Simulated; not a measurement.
Question: The oganesson ion Og13+ is in [Rn] 5f14 6d5. Method: scalar-relativistic Kohn-Sham, BLYP, spin-polarised, spherical densities, finite nucleus; Fermi nuclear charge, rms radius of each element as measured or else 0.836 A^(1/3) + 0.57 fm; computed with a radial shooting solver on a logarithmic mesh with Libxc functionals. Open shells are filled with parallel spins first. One electron is removed from 6p, 6d, 6s, 5f in turn, with full relaxation. Which removal costs least, and what does each cost?

Answer: 6d 231.76 eV; 6p 313.10 eV; 5f 370.67 eV; 6s 430.68 eV. The 6d electron leaves first.

Timing: 5 timed runs behind this took 0.27 to 0.28 s of wall time each (median 0.27 s), on one thread (processor not recorded).
